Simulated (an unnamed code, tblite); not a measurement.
Forces on Cu(SMe2)(vinyl) (C4H9CuS) at its PBE-D4/def2-SVP geometry. Charge 0, multiplicity 1.

The xTB rows come from tblite. The restricted singlet is unstable towards broken spin symmetry in Hartree–Fock (as tested in another run); at PBE-D4/def2-TZVP this wasn't settled. Another isomer (singlet) lies 0.93 eV lower at PBE0-D4/def2-TZVP; other spin states weren't run for this one.

GFN1-xTB (tblite), largest force 1.46 eV/Å:

```xyz
15
positions Å, forces eV/Å
C     1.769    1.673   -0.435    0.108    0.042   -0.216
C     1.533    0.172    1.923    0.072   -0.186    0.142
C    -1.882   -1.472   -1.132   -1.197   -0.658   -0.522
C    -3.233   -1.428   -1.199    0.298   -0.246   -0.149
Cu   -0.788   -0.230   -0.233    0.563    0.554    0.407
S     0.525    1.233    0.829    0.604    0.177    0.174
H     2.192    0.763   -0.903   -0.138    0.566    0.257
H     2.569    2.287    0.022   -0.471   -0.409   -0.258
H     1.241    2.267   -1.204    0.296   -0.313    0.443
H     1.965   -0.676    1.358   -0.150    0.486    0.383
H     2.331    0.774    2.399   -0.464   -0.365   -0.327
H     0.850   -0.218    2.701    0.383    0.238   -0.423
H    -1.415   -2.328   -1.666   -0.479    0.203    0.102
H    -3.829   -0.632   -0.715    0.315   -0.528   -0.324
H    -3.830   -2.187   -1.745    0.261    0.440    0.312
```

GFN2-xTB (tblite), largest force 1.31 eV/Å:

```
C 0.296 0.109 -0.417
C 0.223 -0.355 0.312
C -1.274 -0.209 -0.228
C 0.589 -0.316 -0.175
Cu 0.370 0.293 0.219
S 0.284 0.087 0.085
H -0.239 0.514 0.316
H -0.502 -0.397 -0.208
H 0.303 -0.328 0.443
H -0.237 0.526 0.297
H -0.489 -0.312 -0.342
H 0.391 0.231 -0.435
H -0.467 0.221 0.115
H 0.437 -0.570 -0.343
H 0.315 0.507 0.360
```

PBE-D4/def2-TZVP (unnamed code), largest force 0.42 eV/Å:

```
C 0.115 0.048 -0.118
C 0.093 -0.095 0.109
C -0.310 -0.224 -0.169
C 0.025 -0.006 -0.009
Cu 0.092 0.138 0.094
S 0.104 -0.216 -0.125
H -0.123 0.265 0.146
H -0.229 -0.177 -0.108
H 0.144 -0.162 0.215
H -0.124 0.255 0.160
H -0.225 -0.152 -0.146
H 0.187 0.111 -0.214
H -0.139 0.246 0.155
H 0.201 -0.251 -0.149
H 0.189 0.219 0.161
```

Wall time with 15 atoms in the input: PBE-D4/def2-TZVP single point in the unnamed code, 4.7 s on 4 threads, on Arm Neoverse V1. Time covers all that its run computed. The hosts were shared, so the times are rough. The unnamed code was a development build.
